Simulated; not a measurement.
Pa LX, 32 electrons, occupied as [Ar] 3d10 4s2 4p2.

All-electron calculation, scalar-relativistic Kohn-Sham, exchange-only LDA, spin-polarised, spherical densities, point nucleus; open shells are filled with parallel spins first (spin-orbit coupling, left out, can overturn this in heavy ions). Program: a radial shooting solver on a logarithmic mesh with Libxc functionals.

Energy parts (eV):
| part | energy |
|---|---|
| total | -661490.84 |
| kinetic | 787718.01 |
| electron-nucleus | -1550500.98 |
| Hartree | 109619.09 |
| exchange | -8326.97 |

Orbitals (lengths in bohr, moments of r in powers of bohr):
| orbital | occ. | eigenvalue (eV) | <r^4> |
|---|---|---|---|
| 1s up | 1 | -116486.7 | 2.071e-07 |
| 1s down | 1 | -116483.5 | 2.071e-07 |
| 2s up | 1 | -24501.95 | 0.00002830 |
| 2s down | 1 | -24499.95 | 0.00002830 |
| 2p up | 3 | -21008.90 | 0.00002543 |
| 2p down | 3 | -21006.24 | 0.00002543 |
| 3s up | 1 | -8586.634 | 0.0009326 |
| 3s down | 1 | -8583.573 | 0.0009310 |
| 3p up | 3 | -7604.132 | 0.001073 |
| 3p down | 3 | -7600.699 | 0.001070 |
| 3d up | 5 | -6777.720 | 0.0007930 |
| 3d down | 5 | -6774.645 | 0.0007907 |
| 4s up | 1 | -4209.468 | 0.01274 |
| 4s down | 1 | -4195.292 | 0.01273 |
| 4p up | 2 | -3839.317 | 0.01531 |
| 4p down | 0 | -3824.926 | 0.01531 |

The highest occupied level is 4p up at -3839.3 eV. The density falls to 0.001 e/bohr^3 at r = 0.76 bohr. For comparison, the ionisation energy in NIST's Atomic Spectra Database is 4077 eV (theoretical). In exact Kohn-Sham theory the highest level is minus the ionisation energy, but local and semilocal functionals leave it too shallow, through self-interaction and a potential that decays too fast; potentials with the right tail come closer.

Run time: the run behind this took 0.19 s of wall time on one thread (processor not recorded).
